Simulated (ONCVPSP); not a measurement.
Building the ONCV potential for francium (PBE, scalar-relativistic).

- Element: Fr (Z = 87)
- Generator: ONCVPSP 4.0.1
- Type: optimised norm-conserving Vanderbilt (ONCV)
- Functional: PBE
- Relativity: scalar-relativistic
- Frozen core: [Rn]
- Valence charge: 1
- Reference configuration: 7s1
- Partial waves: 7s: rc 2.75 bohr, ncon 4, nbas 8, qcut 1.9 1/bohr, local; p scattering state at 0.07 Ha: rc 3.10 bohr, ncon 4, nbas 9, qcut 3 1/bohr, 3 projectors, debl 3.8 Ha; d scattering state at 0.02 Ha: rc 2.75 bohr, ncon 4, nbas 7, qcut 2.9 1/bohr, 2 projectors, debl 1.1 Ha
- Local potential: the s channel
- Core correction: Teter function, fcfact 5.75, rcfact 1.05

All-electron outer shells of the reference configuration (PBE, scalar-relativistic, ld1.x):

```csv
shell,level (eV),outermost node (bohr),outermost maximum (bohr)
7s,-2.17,2.12,4.58
```

(1) Does the generator finish with these settings?

Answers

(1) No. ONCVPSP 4.0.1 stopped with "optimize: ERROR ps0norm > uunorm, code will stop": the continuity conditions at rc already need more norm inside rc than the all-electron wave has, so norm conservation cannot be met. It happened in the s channel.

Timing: the ONCVPSP run behind this lasted 0.33 s of wall time on one thread (processor not recorded).
